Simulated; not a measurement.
A rate constant, worked out

An elementary step of AlNH6O3, singlet (AlNH₄O₂ ([NH2][Al]([OH])[OH]) + H₂O → AlH₃O₃ ([OH][Al]([OH])[OH]) + NH₃ (still joined by a long Al–N bond); Al–N, H–O broken or loosened, Al–O, N–H formed or tightened). The start structure is the complex of the reactants, bound by 0.84 eV, and the electronic barrier above it is 0.213 eV by CCSD(T) at an estimated basis limit (MP2 extrapolated from triple and quadruple zeta, plus CCSD(T) − MP2 in triple zeta). Computed with an electronic-structure code (basis: def2-TZVPP and def2-QZVPP); correlated methods freeze the cores. Extrapolation: Hartree–Fock as exp(−7.88 √X), correlation as X^−2.97. Harmonic wavenumbers at PBE0-D4/def2-TZVP, in cm⁻¹:

Start: 90, 133, 158, 193, 205, 239, 270, 280, 394, 406, 472, 581, 636, 654, 667, 693, 711, 846, 895, 1573, 1610, 3586, 3670, 3674, 3831, 3978, 3987.

Saddle: 678i, 113, 134, 183, 220, 246, 271, 357, 442, 539, 597, 630, 641, 674, 696, 733, 815, 871, 912, 1513, 1574, 1984, 3567, 3653, 3889, 3977, 3989.

Work out the transition-state-theory rate constant at 600 K from these numbers alone (harmonic vibrations; rotation, path degeneracy and anharmonicity left out), and the Wigner tunnelling factor. Use 1 cm⁻¹ = 1.2398 × 10⁻⁴ eV and k_B = 8.617 × 10⁻⁵ eV/K.

Zero-point energies, half the sums: start 34432/2 cm⁻¹ = 2.1345 eV; saddle, real modes only, 33220/2 cm⁻¹ = 2.0594 eV.
Barrier with zero-point energy: 0.213 + 2.0594 − 2.1345 = 0.1379 eV.
k_BT = 0.05170 eV, so the barrier is 2.67 k_BT.
Vibrational partition functions from the zero-point level, ln q = −Σ ln(1 − exp(−hν/k_BT)): start 11.384, saddle 9.350.
k = (k_BT/h) exp(ln q‡ − ln q) exp(−E0/k_BT), with log₁₀(k_BT/h in s⁻¹) = 13.10: log₁₀ k = 13.10 + (-2.034 − 2.67)/2.3026 = 11.06, so k ≈ 1 × 10^(11) s⁻¹.
Wigner factor: 1 + (hν‡/k_BT)²/24 = 1 + (1.63)²/24 = 1.11. A change of 1 kcal/mol (0.043 eV) in the barrier would change k by a factor of 2.3 at this temperature.

The T1 diagnostic stays at or below 0.012.

The step is the kind of ligand exchange by which a precursor binds to a hydroxyl group, or is hydrolysed, in atomic layer deposition of oxides.

Labels in which every atom is bracketed show which atoms are joined, not bond orders.

For scale, one of the runs: CCSD(T)/def2-TZVPP, 250 basis functions, launched by `dft run in.yaml --threads 8 --pin off --events-out ev --progress --plain --max-ram 19148MiB`. Time: 100 s of wall clock on 8 CPU threads of an Arm Neoverse V1; the host was shared. Peak host memory: 5.6 GiB.
